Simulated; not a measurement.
Results of a calculation; reference values are marked as such.
Problem. All-electron atom: Fr68+ in [Ar] 3d1. Code: a radial shooting solver on a logarithmic mesh with Libxc functionals. Model: Dirac Kohn-Sham, exchange-only PBE, spin-unpolarised, spherical densities, finite nucleus; open shells fill j = l - 1/2 first; Fermi nuclear charge, rms radius 5.6951 fm.

Spin-orbit splittings of the eigenvalues, e(l+1/2) - e(l-1/2), with zeta = 2 splitting/(2l+1) and mean radii in bohr:

| shell | occ. | splitting (eV) | zeta (eV) | <r> j=l-1/2 | <r> j=l+1/2 |
|---|---|---|---|---|---|
| 2p | 6 | ? | ? | 0.04973 | 0.05906 |
| 3p | 6 | 770.1 | 513.4 | 0.1413 | 0.1557 |
| 3d | 1 | 170.9 | 68.36 | 0.1329 | 0.1372 |

Estimate the 2p splitting.

Solution. 2951 eV (zeta = 1967 eV).

The calculation behind this needed 0.08 s of wall time on one thread (processor not recorded).
